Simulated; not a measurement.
Numerical settings for neutral einsteinium, [Rn] 5f11 7s2. All-electron calculation, Dirac Kohn-Sham, PBE, spin-unpolarised, spherical densities, point nucleus; open shells fill j = l - 1/2 first. Program: a radial shooting solver on a logarithmic mesh with Libxc functionals. The defaults (mesh step 0.008 in ln r, mesh end at 40 bohr or more with all orbitals vanishing there, Anderson mixing 0.5 over 9 steps, residual threshold near 1e-9 with the energy settled to 1e-9 hartree or 1e-11 of itself, here a cap of 87 iterations) give E = -34007.136 hartree and 5f7/2 at -3.475 eV in 16 iterations. Times are rough (one thread of a shared host). Changes against that run (0 stands for a change within the tolerance of the run):

| setting | iterations | converged | E (mhartree) | e(5f7/2) (meV) | CPU (s) |
|---|---|---|---|---|---|
| mesh step in ln r 0.05 | 16 | yes | +0.571 | -0.0932 | 0.05 |
| mesh step in ln r 0.02 | 16 | yes | +0.00306 | 0 | 0.1 |
| mesh step in ln r 0.005 | 16 | yes | 0 | 0 | 0.42 |
| mesh end (bohr) 20 | 16 | yes | 0 | +0.00975 | 0.26 |
| mesh end (bohr) 8 | 16 | yes | +12.7 | +504 | 0.25 |
| residual threshold 1e-05 | 11 | yes | 0 | -0.199 | 0.24 |
| residual threshold 0.01 | 9 | yes | 0 | +4.66 | 0.2 |
| mixing 0.01 | 87 | no | +5.01e+04 | +3.08e+03 | 2.7 |
| linear mixing, mixing 0.8 | 87 | no | +3.38e+04 | -2.37e+05 | 4.1 |
| linear mixing, mixing 0.05 | 87 | no | +0.11 | -21.9 | 1.5 |
| mixing history 3 | 20 | yes | 0 | 0 | 0.38 |
| iteration cap 3 | 3 | no | +148 | -2.96e+03 | 0.1 |

Settings that end as converged yet miss the energy by more than 1 mhartree: mesh end (bohr) 8 (+0.0127 hartree). A mesh that ends early acts as a hard wall.

Hardware for the timed runs behind this: one thread of Intel Xeon Platinum 8488C. The machines were shared with other jobs.
